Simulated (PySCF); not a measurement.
# Identify the compound

Molecular formula: C$_{6}$H$_{10}$OSi. Simulated spectra:

¹H NMR (400 MHz, computed): δ 6.89 (m, 1H), 6.67 (m, 1H), 6.12 (d, 1H), 5.68 (m, 1H), 5.54 (m, 1H), 5.06 (s, 3H), 4.55 (m, 1H), 4.39 (m, 1H).

¹³C{¹H} NMR (computed): δ 164.6 (C), 144.8 (CH), 140.2 (CH), 136.6 (CH), 127.1 (CH2), 97.3 (CH2).

[PySCF: coordinates at the GFN2-xTB level; shielding tensors at PBE0/pcSseg-1 (GIAO); non-relativistic; averaged over atoms made equivalent by symmetry, fast rotation or ring inversion; isolated molecule; single conformer]

Chemical shifts δ = σref − σ; ¹H and ¹³C vs TMS, all at this level.

Question: Which of these isomers gave the spectra?
A. CCc1coc([SiH3])c1
B. CCc1ccoc1[SiH3]
C. C=C/C=C/C(=C)O[SiH3]
D. C=C[C@@H]1OC=C[Si@H]1C

Answer: C. 

The formula gives 3 degrees of unsaturation (no ring in the answer). 6 carbon signals for 6 carbons: no two carbons are equivalent. Carbon types of the structure: 1 × C, 3 × CH, 2 × CH2, leaving 3 H on heteroatoms. δC 164.6: alkene carbon bearing oxygen; an sp2 carbon further deshielded by the attached heteroatom. δC 144.8, 140.2, 136.6: alkene CH; an sp2 carbon of a C=C bond. δC 127.1: terminal =CH2 carbon; an sp2 carbon of a C=C bond. δC 97.3: β carbon of an enol-ether or enamine type C=C; the O or N lone pair pushes π density onto this β carbon and shields it. δH 5.68, 5.54: hydrogen on a terminal =CH2 carbon; a vinylic proton, deshielded by the sp2 carbon and the C=C anisotropy.

The others: CCc1coc([SiH3])c1 would give 5 signals for carbon-bound and other non-exchanging H, not 8; CCc1ccoc1[SiH3] would give 5 signals for carbon-bound and other non-exchanging H, not 8; C=C[C@@H]1OC=C[Si@H]1C has carbons computed at 171.4, 151.5, 112.9, 93.5, 78.8, -1.8, with a different DEPT pattern.

Shifts are as computed. Against solution values, carbons near 30 ppm lie about +3 ppm off and those near 130 ppm about +5 ppm. Of 1211 compounds with measured shifts, 218 miss one by over three times the rms of a fit or turn the order of signals round; such compounds aren't used in these exercises. Multiplicities follow the n + 1 count of equivalent neighbours, as no J values were calculated; m marks all less simple cases, F and P coupling included.

Run times: 4 timed runs behind this (PBE0/pcSseg-1 NMR shielding; inputs of 18 atoms) needed 30 to 41 s of wall time each, on one thread of Arm Neoverse V2. The hosts were shared, so the times are rough.
